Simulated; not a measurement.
Reactions of CH₃F₂InO (`O[CH2][In]([F])[F]`).

Gas-phase electronic energies from the program, PBE0-D4/def2-TZVP geometries. CBS: MP2 limit from def2 TZ/QZ plus the TZ coupled-cluster correction, frozen cores. This one scheme is used for every species. Functionals use def2-TZVPP. def2 core potentials past Kr. For I, In, Se, Te outer-core shells are correlated without core-valence functions, which leaves a few kJ/mol of doubt a bond. Scalar relativity is left out up to krypton. Each species was taken in one conformer, which may not be the lowest.

| reaction | ωB97X-V (eV) | r2SCAN-D4 (eV) | CCSD/CBS(def2) (eV) | CCSD(T)/CBS(def2) (eV) |
| --- | --- | --- | --- | --- |
| `O[CH2][In]([F])[F]` + HI → `[F][In]([F])[I]` + CH₃OH | -1.59 | -1.49 | -1.68 | -1.62 |
| `O[CH2][In]([F])[F]` + H₂O → `[OH][In]([F])[F]` + CH₃OH | -0.37 | -0.22 | -0.34 | -0.31 |
| `O[CH2][In]([F])[F]` + H₂Te → `OC[TeH]` + `[F][InH][F]` | 0.02 | 0.09 | 0.01 | 0.02 |
| `O[CH2][In]([F])[F]` + `CBOCC` → `CC[O][In]([F])[F]` + `CBCO` | 1.19 | 1.30 | 1.18 | 1.19 |
| `O[CH2][In]([F])[F]` + `CSCN` → `C[S][In]([F])[F]` + `NCCO` | -1.15 | -1.01 | -1.22 | -1.16 |
| `O[CH2][In]([F])[F]` + `C[SeH]` → `C[Se][In]([F])[F]` + CH₃OH | -1.30 | -1.22 | -1.37 | -1.34 |
| `O[CH2][In]([F])[F]` + `OBO` → `OBOCO` + `[F][InH][F]` | 0.12 | 0.29 | 0.23 | 0.27 |
| `O[CH2][In]([F])[F]` + NH₃ → `[NH2][In]([F])[F]` + CH₃OH | -0.28 | -0.12 | -0.31 | -0.27 |
| `O[CH2][In]([F])[F]` + `C[SiH](F)N=C=O` → `O=C=[N][In]([F])[F]` + `C[SiH](F)CO` | 0.58 | 0.77 | 0.59 | 0.61 |
| `O[CH2][In]([F])[F]` + `C[NH][InH][CH3]` → `C[NH][In]([F])[F]` + `[CH3][InH][CH2]O` | 0.38 | 0.53 | 0.38 | 0.41 |

Largest T1 diagnostic: 0.018, for `O=C=[N][In]([F])[F]`.

Wall-clock times of runs on species here (2 to 14 atoms): PBE0-D4/def2-TZVPP single point (27 runs), 0.2 to 7.5 s each on 2 to 4 threads; PBE0-D4/def2-TZVP vibrational analysis (23 runs), 0.8 s to 5 min each on 2 to 4 threads, plus one NVIDIA H100 GPU for one of the runs. They ran on various AMD EPYC, Arm Neoverse and Intel Xeon processors (where recorded). Some hosts and some GPUs were shared, and the program was a development build.
